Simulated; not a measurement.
`C[CH2][GaH][CH3]` + `FC[S][SnH3]` → `[CH3][GaH][CH2]F` + `CC[S][SnH3]`  (redistribution)

Gas-phase electronic energies from the program, PBE0-D4/def2-TZVP geometries. CCSD(T)/CBS adds triple-zeta CCSD(T) − MP2 to the extrapolated MP2 energy (def2 sets, frozen cores). DFT in def2-TZVPP. B3LYP here is the variant with VWN-RPA as its local correlation; programs differ in this. def2 core potentials past Kr. For Ga, Sn outer-core shells are correlated without core-valence functions, which leaves a few kJ/mol of doubt a bond. Scalar relativity is left out up to krypton. Each species was taken in one conformer, which may not be the lowest.

| level | ΔE (kJ/mol) | difference from CCSD(T)/CBS |
| --- | --- | --- |
| PBE-D4 | 13.3 | 0.7 |
| r2SCAN-D4 | 14.3 | 1.7 |
| PBE0-D4 | 13.1 | 0.5 |
| B3LYP-D4 | 11.2 | -1.4 |
| ωB97X-V | 12.4 | -0.2 |
| ωB97M-V | 12.9 | 0.3 |
| B2PLYP | 13.0 | 0.4 |
| PBE | 14.0 | 1.4 |
| r2SCAN | 14.5 | 1.9 |
| PBE0 | 13.8 | 1.2 |
| MP2/def2-TZVPP | 14.1 | 1.5 |
| CCSD/def2-TZVPP | 12.9 | 0.3 |
| CCSD(T)/def2-TZVPP | 13.3 | 0.7 |
| HF/def2-QZVPP | 10.6 | -2.0 |
| MP2/def2-QZVPP | 13.5 | 0.9 |
| SCS-MP2/def2-QZVPP | 12.2 | -0.4 |
| CCSD(T)/CBS | 12.6 | 0 |

Largest T1 diagnostic among the species: 0.013.

CCSD(T)/CBS has its own doubt, a few kJ/mol and more with outer-core shells, so smaller differences from it don't rank the levels.

Wall times of runs on species here (9 to 13 atoms): PBE-D4/def2-TZVPP single point (4 runs), 1.9 to 3.5 s each on 2 to 4 threads; PBE0-D4/def2-TZVP vibrational analysis, 2.6 min on 4 threads. They ran on various AMD EPYC, Arm Neoverse and Intel Xeon processors (where recorded). Some hosts were shared, so the times are rough. The program was a development build.
